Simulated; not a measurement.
Species: TeCl₂, charge 0, multiplicity 3 (an excited triplet state; the ground state is a closed-shell singlet with two equal bonds). 
Structure (B3LYP-D3(BJ)/def2-TZVP minimum search):
```
Te
Cl 1 2.3240
Cl 1 2.6583 2 87.99
```
Charge 0, spin multiplicity 3.

Computed values are from the program. Conventions: valence correlation only, UHF/UKS for unpaired electrons, spin-orbit terms neglected. The frozen core is the preceding noble-gas configuration, with the filled d and f shells of earlier blocks. In def2 rows, elements after Kr have scalar-relativistic effective core potentials. CBS(X,Y): correlation extrapolated as X^-3; Hartree-Fock from the larger set. [CCSD(T)-MP2]/basis is that difference in the basis named.

| Property | Result |
|---|---|
| atomisation energy De | 384.9 kJ/mol at RI-MP2/CBS(def2-TZVPPD,def2-QZVPPD)+[CCSD(T)-MP2]/def2-TZVPPD |
| total energy | -1186.6919 Eh at RI-MP2/CBS(def2-TZVPPD,def2-QZVPPD)+[CCSD(T)-MP2]/def2-TZVPPD |
| dipole moment | 4.18 D at CCSD(T)/def2-SVPD |
| zero-point energy | 3.9 kJ/mol at B3LYP-D3(BJ)/def2-TZVP, harmonic |
| highest harmonic wavenumber | 368 cm⁻¹ at B3LYP-D3(BJ)/def2-TZVP |
| T1 diagnostic | 0.023 at CCSD/def2-TZVPPD |
